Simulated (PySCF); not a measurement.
PySCF 2.14 output of an unrestricted LDA calculation on a single atom or ion in cc-pVDZ-X2C, with the spin-free X2C one-electron Hamiltonian (Gaussian nucleus):

```
SCF conv_tol = 1e-09
number electrons alpha = 52  beta = 49
    P. A. M. Dirac.,  Math. Proc. Cambridge Philos. Soc. 26, 376 (1930)
    F. Bloch.,  Z. Phys. 57, 545 (1929)
    S. H. Vosko, L. Wilk, and M. Nusair.,  Can. J. Phys. 58, 1200 (1980)
cycle= 1 E= -36560.4697856937  delta_E= -0.0243  |g|= 0.267  |ddm|= 0.581
cycle= 2 E= -36560.4535752776  delta_E= 0.0162  |g|= 0.45  |ddm|= 0.341
cycle= 3 E= -36560.4780912713  delta_E= -0.0245  |g|= 0.00703  |ddm|= 0.232
cycle= 4 E= -36560.4780981612  delta_E= -6.89e-06  |g|= 0.000726  |ddm|= 0.0088
cycle= 5 E= -36560.4780982562  delta_E= -9.5e-08  |g|= 2.37e-05  |ddm|= 0.00171
cycle= 6 E= -36560.4780982563  delta_E= -1.31e-10  |g|= 1.6e-06  |ddm|= 6.35e-05
converged SCF energy = -36560.4780982563  <S^2> = 3.7501176  2S+1 = 4.0000588
```

The run itself started from symmetry-adapted Hartree-Fock orbitals and held the occupation by maximum overlap, on a logarithmic radial grid, so the iterations belong to that start.

Which element, charge and spin multiplicity is this?

No⁺ (nobelium, charge +1), multiplicity 4; the state was [Rn] 5f13 7s1 7p1, one real determinant (an excited configuration).

⟨L²⟩ = 14.00 against 20 for a pure G term, so this real determinant mixes terms. Spin-orbit coupling, absent here, splits the open shell strongly.
